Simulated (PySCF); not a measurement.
C7H5NSSe, SMILES c1c[se]c(-c2nccs2)c1 (GFN2-xTB optimised geometry):

```
15

C     -0.214    -2.991     0.000
C      1.148    -2.991     0.000
Se     1.868    -1.282     0.000
C      0.097    -0.678     0.000
C     -0.127     0.725     0.000
N      0.843     1.582     0.000
C      0.398     2.854     0.000
C     -0.954     2.997     0.000
S     -1.725     1.458     0.000
C     -0.803    -1.711     0.000
H     -0.799    -3.895     0.000
H      1.779    -3.861     0.000
H      1.112     3.658     0.000
H     -1.536     3.895     0.000
H     -1.868    -1.549     0.000
```

Computed with B3LYP/def2-TZVP (PySCF).

**Question.** What are the frontier orbital energies and the dipole moment?

**Answer.** HOMO-2 -7.76 eV, HOMO-1 -6.85 eV, HOMO -5.97 eV, LUMO -1.91 eV, LUMO+1 -0.12 eV; dipole moment 1.21 D.

On the same geometry PBE/def2-TZVP run with PySCF 2.14.0 gives HOMO-2 -6.57 eV, HOMO-1 -6.06 eV, HOMO -5.27 eV, LUMO -2.47 eV, LUMO+1 -0.86 eV; dipole moment 1.09 D.

Meta-Löwdin charges at B3LYP/def2-TZVP: C1 -0.14, C2 -0.28, Se3 0.37, C4 -0.15, C5 0.02, N6 -0.27, C7 -0.04, C8 -0.29, S9 0.26, C10 -0.14, H11 0.13, H12 0.14, H13 0.13, H14 0.14, H15 0.13.
